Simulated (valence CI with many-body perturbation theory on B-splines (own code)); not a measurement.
Lr96+: electric-dipole lines

Method: valence CI with perturbative core correlation (CI+MBPT): five valence electrons over a frozen Dirac-Fock core [He], a basis of 11 s, 11 p, 10 d, 8 f, 5 g, 2 h functions for each j, with the one-electron correlation potential Σ1 (screened to all orders), the two-electron term Σ2, the three-electron term Σ3, Breit, model QED; selected single and double excitations, second order for the rest, scaled by the run's own slope (own B-spline code, finite nucleus).

No measured spectrum was set against this ion. As an estimate, large intervals hold to a few tenths of a per cent, small ones and those within an open d or f shell to about a per cent. Among the levels kept, up to 7000 cm⁻¹ of a level comes from second order outside the variational space, and about a tenth of that is noise between levels of different J, which matters for small intervals.

Lines 101 to 150 of 600 in falling wavelength, among levels below 2280.3 Ry, chosen from the strongest by gf and those to the six lowest levels. Wavelengths and rates use the calculated energies. Electric multipoles are in the length gauge, E1 and E2 with the static RPA response of the core. Weak lines are less certain than strong ones. Lines between different terms over intervals too small for the method are left out, as are lines whose strength nearly cancels.

Levels are named by their leading jj configuration (3d3/2^4 stands for four electrons in 3d with j = 3/2), which in mixed levels can hold well under half, so a name can repeat and another be missing. Letters in brackets count levels of one name in rising energy.

```
λ vac (Å)                               Upper                               Lower   A (s⁻¹)  S (a.u.) with core polarisation  S without
    20.80          (2s 2p1/2^2 2p3/2^2) J=5/2          (2s^2 2p1/2 2p3/2^2) J=3/2  5.84e+10                         1.55e-03   1.56e-03
    20.69      (2s^2 2p1/2 2p3/2 3d5/2) J=9/2      (2s^2 2p1/2 2p3/2 3p3/2) J=7/2  9.08e+11                         3.97e-02   3.97e-02
    20.69  (2s 2p1/2^2 2p3/2 3d5/2) J=3/2 [a]  (2s 2p1/2^2 2p3/2 3p3/2) J=5/2 [a]  8.63e+10                         1.51e-03   1.51e-03
    20.67  (2s^2 2p1/2 2p3/2 3d5/2) J=7/2 [a]  (2s^2 2p1/2 2p3/2 3p3/2) J=5/2 [a]  9.70e+11                         3.38e-02   3.38e-02
    20.43  (2s 2p1/2^2 2p3/2 3d5/2) J=5/2 [a]  (2s 2p1/2^2 2p3/2 3p3/2) J=3/2 [a]  4.94e+11                         1.25e-02   1.25e-02
    20.41  (2s^2 2p1/2 2p3/2 3d5/2) J=3/2 [b]  (2s^2 2p1/2 2p3/2 3p3/2) J=5/2 [b]  3.76e+10                         6.31e-04   6.31e-04
    20.27  (2s^2 2p1/2 2p3/2 3d5/2) J=3/2 [a]  (2s^2 2p1/2 2p3/2 3p3/2) J=3/2 [a]  2.90e+10                         4.77e-04   4.77e-04
    20.21  (2s^2 2p1/2 2p3/2 3d5/2) J=5/2 [a]  (2s^2 2p1/2 2p3/2 3p3/2) J=3/2 [a]  6.35e+11                         1.55e-02   1.55e-02
    20.21  (2s 2p1/2^2 2p3/2 3d5/2) J=5/2 [b]  (2s 2p1/2^2 2p3/2 3p3/2) J=5/2 [b]  1.63e+11                         3.98e-03   3.99e-03
    20.15      (2s^2 2p1/2 2p3/2 3d5/2) J=1/2  (2s^2 2p1/2 2p3/2 3p3/2) J=3/2 [b]  6.80e+10                         5.49e-04   5.49e-04
    20.15  (2s^2 2p1/2 2p3/2 3d5/2) J=3/2 [a]  (2s^2 2p1/2 2p3/2 3p3/2) J=1/2 [a]  5.81e+11                         9.37e-03   9.37e-03
    20.14      (2s 2p1/2^2 2p3/2 3d5/2) J=1/2  (2s 2p1/2^2 2p3/2 3p3/2) J=1/2 [a]  7.35e+11                         5.93e-03   5.93e-03
    19.95  (2s^2 2p1/2 2p3/2 3d5/2) J=5/2 [a]  (2s^2 2p1/2 2p3/2 3p3/2) J=5/2 [a]  4.36e+10                         1.03e-03   1.03e-03
    19.78  (2s 2p1/2^2 2p3/2 3d5/2) J=3/2 [a]  (2s 2p1/2^2 2p3/2 3p3/2) J=3/2 [a]  5.65e+11                         8.63e-03   8.63e-03
    19.72  (2s 2p1/2^2 2p3/2 3d5/2) J=5/2 [a]      (2s 2p1/2^2 2p3/2 3p3/2) J=7/2  3.05e+10                         6.92e-04   6.92e-04
    19.58  (2s 2p1/2^2 2p3/2 3d5/2) J=7/2 [a]      (2s 2p1/2^2 2p3/2 3p3/2) J=7/2  2.31e+11                         6.85e-03   6.85e-03
    19.53  (2s 2p1/2^2 2p3/2 3p3/2) J=1/2 [b]  (2s^2 2p1/2 2p3/2 3p3/2) J=1/2 [b]  2.38e+11                         1.75e-03   1.75e-03
    19.47  (2s^2 2p1/2 2p3/2 3d5/2) J=7/2 [b]      (2s^2 2p1/2 2p3/2 3p3/2) J=7/2  2.25e+11                         6.55e-03   6.55e-03
    19.42  (2s 2p1/2^2 2p3/2 3p3/2) J=5/2 [b]  (2s^2 2p1/2 2p3/2 3p3/2) J=5/2 [b]  4.74e+10                         1.03e-03   1.03e-03
    19.36  (2s^2 2p1/2 2p3/2 3d5/2) J=5/2 [b]  (2s^2 2p1/2 2p3/2 3p3/2) J=5/2 [a]  9.76e+10                         2.10e-03   2.10e-03
    19.25  (2s 2p1/2^2 2p3/2 3d3/2) J=3/2 [b]  (2s^2 2p1/2 2p3/2 3d3/2) J=3/2 [b]  4.17e+10                         5.87e-04   5.88e-04
    19.24  (2s 2p1/2^2 2p3/2 3p3/2) J=5/2 [b]  (2s^2 2p1/2 2p3/2 3p3/2) J=3/2 [b]  9.08e+10                         1.91e-03   1.91e-03
    19.17  (2s 2p1/2^2 2p3/2 3d3/2) J=1/2 [b]  (2s^2 2p1/2 2p3/2 3d3/2) J=1/2 [b]  6.39e+10                         4.45e-04   4.45e-04
    19.06  (2s 2p1/2^2 2p3/2 3d5/2) J=3/2 [b]  (2s^2 2p1/2 2p3/2 3d5/2) J=3/2 [b]  3.63e+10                         4.95e-04   4.96e-04
    18.98  (2s 2p1/2^2 2p3/2 3d3/2) J=5/2 [b]  (2s^2 2p1/2 2p3/2 3d3/2) J=5/2 [b]  3.16e+10                         6.38e-04   6.39e-04
    18.92      (2s 2p1/2^2 2p3/2 3d5/2) J=1/2  (2s 2p1/2^2 2p3/2 3p3/2) J=3/2 [a]  2.36e+11                         1.58e-03   1.58e-03
    18.86  (2s^2 2p1/2 2p3/2 3d5/2) J=3/2 [b]  (2s^2 2p1/2 2p3/2 3p3/2) J=3/2 [a]  4.95e+11                         6.56e-03   6.56e-03
    18.84          (2s 2p1/2^2 2p3/2^2) J=1/2          (2s^2 2p1/2 2p3/2^2) J=1/2  1.45e+11                         9.54e-04   9.56e-04
    18.82               (2p1/2 2p3/2^4) J=1/2                  (2s 2p3/2^4) J=1/2  1.52e+11                         1.00e-03   1.00e-03
    18.82             (2p1/2^2 2p3/2^3) J=3/2            (2s 2p1/2 2p3/2^3) J=1/2  5.78e+10                         7.60e-04   7.61e-04
    18.81      (2s^2 2p1/2 2p3/2 3d5/2) J=1/2  (2s^2 2p1/2 2p3/2 3p3/2) J=3/2 [a]  1.12e+11                         7.39e-04   7.39e-04
    18.81             (2p1/2^2 2p3/2^3) J=3/2        (2s 2p1/2 2p3/2^3) J=3/2 [b]  8.49e+10                         1.12e-03   1.12e-03
    18.78          (2s 2p1/2^2 2p3/2^2) J=3/2          (2s^2 2p1/2 2p3/2^2) J=1/2  6.15e+06                         8.04e-08   8.05e-08
    18.76  (2s^2 2p1/2 2p3/2 3d5/2) J=3/2 [b]  (2s^2 2p1/2 2p3/2 3p3/2) J=1/2 [a]  7.07e+10                         9.21e-04   9.21e-04
    18.71      (2s^2 2p1/2 2p3/2 3d5/2) J=1/2  (2s^2 2p1/2 2p3/2 3p3/2) J=1/2 [a]  2.69e+11                         1.74e-03   1.74e-03
    18.69  (2s 2p1/2^2 2p3/2 3d5/2) J=5/2 [b]  (2s^2 2p1/2 2p3/2 3d5/2) J=7/2 [b]  9.04e+10                         1.75e-03   1.75e-03
    18.61         (2s 2p1/2^2 2p3/2 3s) J=1/2     (2s^2 2p1/2 2p3/2 3s) J=3/2 [b]  9.70e+10                         6.17e-04   6.18e-04
    18.56  (2s 2p1/2^2 2p3/2 3p3/2) J=3/2 [b]  (2s^2 2p1/2 2p3/2 3p3/2) J=5/2 [b]  1.30e+11                         1.64e-03   1.64e-03
    18.41  (2s 2p1/2^2 2p3/2 3d3/2) J=5/2 [b]      (2s^2 2p1/2 2p3/2 3d3/2) J=7/2  1.06e+11                         1.96e-03   1.96e-03
    18.40  (2s 2p1/2^2 2p3/2 3p3/2) J=3/2 [b]  (2s^2 2p1/2 2p3/2 3p3/2) J=3/2 [b]  7.11e+10                         8.74e-04   8.75e-04
    18.39        (2s 2p1/2 2p3/2^3) J=3/2 [b]                (2s^2 2p3/2^3) J=3/2  6.50e+10                         7.99e-04   8.00e-04
    18.38            (2s 2p1/2 2p3/2^3) J=1/2                (2s^2 2p3/2^3) J=3/2  8.55e+10                         5.25e-04   5.25e-04
    18.27  (2s 2p1/2^2 2p3/2 3d5/2) J=7/2 [b]      (2s^2 2p1/2 2p3/2 3d5/2) J=9/2  1.02e+11                         2.46e-03   2.46e-03
    18.12  (2s 2p1/2^2 2p3/2 3d3/2) J=3/2 [b]  (2s^2 2p1/2 2p3/2 3d3/2) J=5/2 [a]  7.22e+10                         8.48e-04   8.49e-04
    18.06  (2s 2p1/2^2 2p3/2 3p3/2) J=5/2 [b]      (2s^2 2p1/2 2p3/2 3p3/2) J=7/2  1.16e+11                         2.02e-03   2.02e-03
    18.05  (2s 2p1/2^2 2p3/2 3p1/2) J=3/2 [b]      (2s^2 2p1/2 2p3/2 3p1/2) J=5/2  1.36e+11                         1.57e-03   1.58e-03
    18.02  (2s 2p1/2^2 2p3/2 3d5/2) J=7/2 [b]  (2s^2 2p1/2 2p3/2 3d5/2) J=7/2 [a]  2.86e+10                         6.61e-04   6.62e-04
    17.85  (2s 2p1/2^2 2p3/2 3d5/2) J=3/2 [b]  (2s^2 2p1/2 2p3/2 3d5/2) J=5/2 [a]  4.06e+10                         4.56e-04   4.56e-04
    17.80  (2s 2p1/2^2 2p3/2 3p3/2) J=5/2 [b]  (2s^2 2p1/2 2p3/2 3p3/2) J=5/2 [a]  6.24e+10                         1.04e-03   1.04e-03
    17.72     (2s 2p1/2^2 2p3/2 3s) J=3/2 [b]         (2s^2 2p1/2 2p3/2 3s) J=5/2  9.80e+10                         1.08e-03   1.08e-03
```

Time and hardware: the calculation behind this needed 1.9 min (wall time) on one thread of Arm Neoverse V1. The host was shared with other jobs, which can slow a run.
